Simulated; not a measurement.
Reactions of CH₅GaO₂S, SMILES `C[O][Ga]([OH])[SH]`.

Computed with an electronic-structure code on PBE0-D4/def2-TZVP structures; ΔE is electronic, products minus reactants. CCSD(T)/CBS adds triple-zeta CCSD(T) − MP2 to the extrapolated MP2 energy (def2 sets, frozen cores). DFT in def2-TZVPP. def2 core potentials past Kr. For Br, Ga, Li, Sn outer-core shells are correlated without core-valence functions, which leaves a few kJ/mol of doubt a bond. Scalar relativity is left out up to krypton. One conformer a species, not always the lowest.

| reaction | CCSD(T)/CBS(def2) (eV) |
| --- | --- |
| `C[O][Ga]([OH])[SH]` + `BCS` → `[OH][Ga]([SH])[SH]` + `BCOC` | -0.10 |
| `C[O][Ga]([OH])[SH]` + `CNCF` → `[OH][Ga]([F])[SH]` + `CNCOC` | -0.31 |
| `C[O][Ga]([OH])[SH]` + `[OH][SnH2][Br]` → `[OH][Ga]([OH])[SH]` + `C[O][SnH2][Br]` | -0.05 |
| `C[O][Ga]([OH])[SH]` + `[Li][OH]` → `[Li][O]C` + `[OH][Ga]([OH])[SH]` | -0.03 |
| `C[O][Ga]([OH])[SH]` + `[SiH3]C[SiH2]C=S` → `C[O][Ga]([OH])[CH2][SiH3]` + `S=C[SiH2]S` | ? |
| `C[O][Ga]([OH])[SH]` + `COC(N)N` → `C[O][Ga]([SH])[O]C` + `NC(N)O` | 0.22 |
| `C[O][Ga]([OH])[SH]` + `CN[Si](O)(F)Cl` → `CN[Si](F)(Cl)OC` + `[OH][Ga]([OH])[SH]` | -0.06 |
| `C[O][Ga]([OH])[SH]` + `[CH3][Sn][Br]` → `C[O][Ga]([OH])[Br]` + `[CH3][Sn][SH]` | 0.11 |
| `C[O][Ga]([OH])[SH]` + `[OH][Al-]1([F])[O]C(C(F)(F)F)=CC(C(F)(F)F)=[O+]1` → `C[O][Ga]([F])[SH]` + `[OH][Al-]1([OH])[O]C(C(F)(F)F)=CC(C(F)(F)F)=[O+]1` | ? |
| `C[O][Ga]([OH])[SH]` + `NB(Br)Br` → `[OH][Ga]([SH])[Br]` + `COB(N)Br` | ? |

Task: Fill in the missing values. (Best estimate.)

Result: Computed: `C[O][Ga]([OH])[SH]` + `[SiH3]C[SiH2]C=S` → `C[O][Ga]([OH])[CH2][SiH3]` + `S=C[SiH2]S`: +0.29 eV; `C[O][Ga]([OH])[SH]` + `[OH][Al-]1([F])[O]C(C(F)(F)F)=CC(C(F)(F)F)=[O+]1` → `C[O][Ga]([F])[SH]` + `[OH][Al-]1([OH])[O]C(C(F)(F)F)=CC(C(F)(F)F)=[O+]1`: +0.36 eV; `C[O][Ga]([OH])[SH]` + `NB(Br)Br` → `[OH][Ga]([SH])[Br]` + `COB(N)Br`: -1.21 eV.

Largest T1 diagnostic: 0.015, for `[CH3][Sn][SH]`.

Wall-clock times of runs on species here (3 to 19 atoms): PBE0-D4/def2-TZVPP single point (29 runs), 0.51 to 11 s each on 2 to 11 threads, plus one NVIDIA H100 GPU for 5 of the runs; PBE0-D4/def2-TZVP vibrational analysis (19 runs), 5.5 s to 9.2 min each on 2 to 4 threads, plus one NVIDIA H100 GPU for 3 of the runs. They ran on various AMD EPYC, Arm Neoverse and Intel Xeon processors (where recorded). Some hosts and some GPUs were shared, and the program was a development build.
